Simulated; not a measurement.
The lawrencium ion Lr+ inside a hard spherical wall (all orbitals vanish at R), configuration held at [Rn] 5f14 7s2 and not refilled when levels cross. Method: scalar-relativistic Kohn-Sham, r2SCAN, spin-unpolarised, spherical densities, finite nucleus; meta-GGA in the generalised Kohn-Sham scheme; Fermi nuclear charge, rms radius 5.95 fm (estimated from 0.836 A^(1/3) + 0.57 fm); computed with a radial shooting solver on a logarithmic mesh with Libxc functionals. Eigenvalues in eV, with the zero of energy where the potential of the charges vanishes at infinity; a dash marks a level that is unbound or too diffuse for the functional's potential to be trusted. A positive occupied level is held by the wall or, in an anion where self-interaction has pushed it up, behind a barrier. The pressure on the wall is -dE/dV.

\begin{tabular}{lrrrrrrrrr}
R (bohr) & E (hartree) & kinetic (hartree) & e(6s) & e(6p) & e(5f) & e(7s) & e(6d, empty) & e(7p, empty) & pressure (GPa) \\ \hline
free & -37496.4262 & 46615.057 & -80.281 & -38.774 & -20.162 & -11.528 & -7.876 & -5.618 & 0 \\
15 & -37496.4262 & 46615.057 & -80.281 & -38.774 & -20.162 & -11.528 & -7.876 & -5.617 & < 0.0001 \\
10 & -37496.4261 & 46615.059 & -80.275 & -38.768 & -20.156 & -11.523 & -7.870 & -5.585 & 0.00309 \\
8 & -37496.4243 & 46615.081 & -80.193 & -38.688 & -20.075 & -11.453 & -7.793 & -5.317 & 0.100 \\
5 & -37496.3053 & 46615.873 & -78.394 & -36.986 & -18.288 & -8.923 & -5.794 & 0.476 & 15.0 \\
4 & -37495.9506 & 46617.709 & -75.856 & -34.659 & -15.697 & -3.193 & -2.271 & 11.100 & 99.8 \\
2 & -37477.1940 & 46696.659 & -29.960 & 20.406 & 34.474 & 155.20 & 80.385 & 219.61 & 27600 \\
1.5 & -37420.9974 & 46902.624 & 66.542 & 148.41 & 116.06 & 458.76 & 248.83 & 572.45 & 239000 \\
\end{tabular}

Run times: 8 timed runs behind this needed 0.19 to 0.25 s of wall time each (median 0.23 s), on one thread (processor not recorded).
